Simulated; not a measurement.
Two isomers of C7H12: A = `C[C@@]12CCC[C@@H]1C2`, B = `CCC#CCCC`.

Gas-phase electronic energies from the program, PBE0-D4/def2-TZVP geometries. CBS: MP2 limit from def2 TZ/QZ plus the TZ coupled-cluster correction, frozen cores. Functionals use def2-TZVPP. B3LYP here is the variant with VWN-RPA as its local correlation; programs differ in this. One conformer a species, not always the lowest.

Problem. Which isomer does CCSD(T)/CBS put lower? Give the gap. (Best estimate.)

Solution. The calculation gave: A, by 89.0 kJ/mol.

Problem. Give E(B) − E(A) in kJ/mol with B3LYP, PBE0-D4, BLYP-D4, LDA (SPW92), CCSD/def2-TZVPP, CCSD(T)/def2-SVP, ωB97M-V. (Best estimate.)

Solution. The program gave: B3LYP 57.0, PBE0-D4 116.4, BLYP-D4 55.9, LDA (SPW92) 142.1, CCSD/def2-TZVPP 89.4, CCSD(T)/def2-SVP 103.4, ωB97M-V 98.7. None reverses the order clearly.

Largest T1 diagnostic: 0.010.

At CCSD(T), def2-SVP lies +14.4 kJ/mol from the extrapolated value and def2-TZVPP +2.0 kJ/mol. Leaving LDA and LC-ωPBE aside and taking each functional with its dispersion term where it has one, the values, not all of them listed here, spread over 61.7 kJ/mol, from BLYP-D4 to PBE-QIDH. LDA lies +50.9 kJ/mol from PBE without D4.

Wall-clock times of runs on species here (19 atoms): BLYP-D4/def2-TZVPP single point (2 runs), 3.5 to 4.4 s each; PBE0-D4/def2-TZVP relaxation (2 runs), 14 to 18 s each. They ran on one NVIDIA H100 GPU, with 2 threads of AMD EPYC 7R13. The hosts and some GPUs were shared, so the times are rough. The program was a development build.
